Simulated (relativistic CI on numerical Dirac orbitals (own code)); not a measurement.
Radial Dirac CI calculation of Db III.

Command:

```sh
python run_levels.py task.json out
```

Input:

```
atom Db  Z=105  charge=2  electrons=103
nucleus A=268  rms_radius_fm=5.9599
hamiltonian dirac-coulomb  breit=on  qed=on  c_scale=1
orbitals kli  potential=per-configuration
slater_scale 2
correlation none
mixing on
grid step=0.0125 r_max=107.9
scf mixing=0.4 start=green max_iterations=81 tolerance=2e-08 node_fill=0.05
configurations
  [Rn] 5f14 6d2 7s
  [Rn] 5f14 6d 7s2
  [Rn] 5f14 6d3
end
```

Output:

```
SCF 1: [Rn] 5f14 6d2 7s
 iter      energy (Ha)   residual   last orbital (Ha)
    1    -39631.908841   3.17e+00     -1.54263
    2    -39691.597708   1.30e+00     -0.99139
    3    -39696.344467   5.06e-01     -0.92018
    4    -39697.177132   2.21e-01     -0.92991
    5    -39697.288965   2.72e-02     -0.91995
    6    -39697.301398   4.33e-03     -0.92200
    7    -39697.302137   2.68e-03     -0.92278
    8    -39697.302998   9.44e-04     -0.92329
    9    -39697.302844   1.10e-04     -0.92321
   10    -39697.302822   6.00e-06     -0.92319
   11    -39697.302822   3.14e-07     -0.92320
   12    -39697.302822   3.27e-08     -0.92320
   13    -39697.302822   3.42e-09     -0.92320
SCF 2: [Rn] 5f14 6d 7s2
 iter      energy (Ha)   residual   last orbital (Ha)
    1    -39633.097889   3.14e+00     -1.54263
    2    -39691.595254   1.30e+00     -1.00492
    3    -39696.374829   5.13e-01     -0.95341
    4    -39697.224359   2.12e-01     -0.96980
    5    -39697.328306   2.68e-02     -0.96666
    6    -39697.333657   9.01e-03     -0.96764
    7    -39697.336879   1.63e-03     -0.96898
    8    -39697.337249   7.78e-04     -0.96933
    9    -39697.337379   3.80e-04     -0.96961
   10    -39697.337300   6.76e-06     -0.96960
   11    -39697.337300   7.90e-07     -0.96960
   12    -39697.337300   2.05e-07     -0.96960
   13    -39697.337300   4.62e-08     -0.96960
   14    -39697.337300   3.25e-08     -0.96960
   15    -39697.337300   8.57e-09     -0.96960
SCF 3: [Rn] 5f14 6d3
 iter      energy (Ha)   residual   last orbital (Ha)
    1    -39630.637538   3.18e+00     -2.08265
    2    -39691.530953   1.30e+00     -1.00117
    3    -39696.278697   4.97e-01     -0.80299
    4    -39697.146705   1.98e-01     -0.80189
    5    -39697.227292   4.11e-02     -0.77496
    6    -39697.222974   2.51e-02     -0.76860
    7    -39697.229155   4.35e-03     -0.77248
    8    -39697.230515   1.87e-03     -0.77398
    9    -39697.230237   3.05e-04     -0.77354
   10    -39697.230174   3.25e-05     -0.77346
   11    -39697.230179   1.56e-06     -0.77347
   12    -39697.230179   3.32e-08     -0.77347
   13    -39697.230179   1.49e-09     -0.77347
orbital energies (Ha): 5f5/2 -1.7324  5f7/2 -1.6119  6s -3.8649  6p1/2 -2.8146  6p3/2 -1.9724  6d3/2 -0.8775  6d5/2 -0.8235  7s -0.9232
configuration averages (Ha): Dirac-Coulomb, Breit, QED
  6d2 7s                      -39697.302822   61.733896   44.443153
  6d 7s2                      -39697.337300   61.734850   44.444809
  6d3                         -39697.230179   61.732952   44.441545
levels: no., configuration, term, J, E (cm-1), weight
   1 6d 7s2                 2D   3/2              0.0  0.43
   2 6d2 7s                 4F   5/2           5193.0  0.45
   3 6d2 7s                 4F   3/2           5778.7  0.81
   4 6d2 7s                 4F   5/2           9163.9  0.54
   5 6d2 7s                 4F   7/2          11114.8  0.99
   6 6d2 7s                 4F   9/2          15905.8  0.98
   7 6d3                    4F   3/2          19433.5  0.94
   8 6d3                    2P   1/2          20979.2  0.58
   9 6d3                    4F   5/2          22498.4  0.98
  10 6d3                    2P   3/2          23250.3  0.54
  11 6d3                    4F   7/2          25856.9  0.90
  12 6d2 7s                 4P   1/2          27209.8  0.97
  13 6d3                    4F   9/2          28878.9  0.67
  14 6d2 7s                 4P   3/2          28887.3  0.97
lowest total energy -39591.287422 Ha
end: converged
```

Against the reference input this run has: Slater scale 2. The reference run ends at -39591.226883 Ha with Breit and QED terms. The iteration limit was 81 against 150. This setting is bad on purpose; its numbers may not be properties of the ion.

With so few configurations and no correlation the model can put configurations in the wrong order; the tabulated ground configuration is [Rn] 5f14 6d2 7s.
